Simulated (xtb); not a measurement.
xtb input (GFN2-xTB):

```bash
xtb mol.xyz --gfn 2 --sp --chrg 1 --uhf 1
```
mol.xyz:
```
13

C      2.37670206    -0.18829342     0.16092664
C      1.05012325    -0.33861523     0.17863957
C      0.11737306     0.67394466    -0.27970893
C     -1.21880811     0.58815622    -0.28949546
C     -2.06072487    -0.56035954     0.16512351
H      3.04138884    -0.96627312     0.51130380
H      2.83644393     0.72204222    -0.20654446
H      0.63861631    -1.26826439     0.55589908
H      0.56935984     1.58966058    -0.64971164
H     -1.76985071     1.44349385    -0.66853726
H     -2.74261467    -0.24588182     0.96087039
H     -2.68713170    -0.92581334    -0.65410846
H     -1.47420414    -1.39796017     0.53791661
```

End of the output:

```
    10   1 H    0.984 --     4 C    0.953
    11   1 H    0.971 --     5 C    0.871
    12   1 H    0.971 --     5 C    0.871
    13   1 H    0.990 --     5 C    0.972
 ---------------------------------------------------------------------------

Topologies differ in total number of bonds
Writing topology from bond orders to xtbtopo.mol

molecular dipole:
                 x           y           z       tot (Debye)
 q only:       -0.213      -0.072       0.023
   full:       -0.209      -0.035       0.008       0.539
molecular quadrupole (traceless):
                xx          xy          yy          xz          yz          zz
 q only:       14.464       0.542      -4.996       0.628      -2.277      -9.468
  q+dip:       15.246       0.378      -3.960       0.808      -3.747     -11.286
   full:       13.942       0.366      -4.784       0.672      -2.235      -9.158

           -------------------------------------------------
          | TOTAL ENERGY              -14.230389411962 Eh   |
Note: The following floating-point exceptions are signalling: IEEE_UNDERFLOW_FLAG IEEE_DENORMAL
normal termination of xtb
          | GRADIENT NORM               0.099879698642 Eh/α |
          | HOMO-LUMO GAP               3.561474545016 eV   |
           -------------------------------------------------

------------------------------------------------------------------------
------------------------------------------------------------------------
 total:
 SCF:
```
